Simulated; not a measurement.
C5H14FGeN (`[CH3][GeH]([F])[NH]C(C)(C)C`), 22 atoms. Total charge 0; spin multiplicity 1. Correlated methods include outer-core shells of Ge, which these sets cover unevenly. Scalar relativity is left out up to krypton. All runs use 6 threads of an AMD EPYC 7R13 on a shared host and a share of an NVIDIA H100 80 GB. Correlated methods freeze the cores.

Give the basis size and wall time and peak host memory of each of these runs. RHF-MP2/def2-QZVPP energy; RKS BHLYP-D4/def2-TZVPP energy; RKS revPBE-D4/def2-TZVPP energy; RHF-CCSD(T)/def2-SVP energy; RKS PBE0-D4/def2-QZVPP energy; RKS PBE0-D4/def2-TZVPP energy; RKS PBE0-D4/def2-TZVP relaxation (8 steps); RHF-CCSD(T)/def2-TZVPP energy; RKS ωB97M-V/def2-QZVPP energy; RKS r2SCAN0-D4/def2-TZVPP energy; direct RPA on PBE orbitals/def2-TZVPP energy; RKS PBE0-D4/def2-SVP energy. (Best estimate.)

The program gave: Other jobs shared the machine, so times are rough.

```json
{"level": "RKS revPBE-D4/def2-TZVPP", "job": "energy", "functions": "461", "wall time": "2.2 s", "peak host memory (GiB)": "0.95"}
{"level": "RKS PBE0-D4/def2-TZVPP", "job": "energy", "functions": "461", "wall time": "2.3 s", "peak host memory (GiB)": "0.95"}
{"level": "RKS PBE0-D4/def2-SVP", "job": "energy", "functions": "200", "wall time": "2.6 s", "peak host memory (GiB)": "0.86"}
{"level": "RKS r2SCAN0-D4/def2-TZVPP", "job": "energy", "functions": "461", "wall time": "4.6 s", "peak host memory (GiB)": "0.98"}
{"level": "RHF-CCSD(T)/def2-SVP", "job": "energy", "functions": "200", "wall time": "5.5 s", "peak host memory (GiB)": "0.83"}
{"level": "RKS BHLYP-D4/def2-TZVPP", "job": "energy", "functions": "461", "wall time": "6 s", "peak host memory (GiB)": "0.96"}
{"level": "RHF-MP2/def2-QZVPP", "job": "energy", "functions": "908", "wall time": "7 s", "peak host memory (GiB)": "1.6"}
{"level": "direct RPA on PBE orbitals/def2-TZVPP", "job": "energy", "functions": "461", "wall time": "8 s", "peak host memory (GiB)": "2.3"}
{"level": "RKS PBE0-D4/def2-QZVPP", "job": "energy", "functions": "908", "wall time": "8 s", "peak host memory (GiB)": "1.5"}
{"level": "RKS ωB97M-V/def2-QZVPP", "job": "energy", "functions": "908", "wall time": "13 s", "peak host memory (GiB)": "1.6"}
{"level": "RKS PBE0-D4/def2-TZVP", "job": "relaxation (8 steps)", "functions": "349", "wall time": "15 s", "peak host memory (GiB)": "1.1"}
{"level": "RHF-CCSD(T)/def2-TZVPP", "job": "energy", "functions": "461", "wall time": "45 s", "peak host memory (GiB)": "0.93"}
```
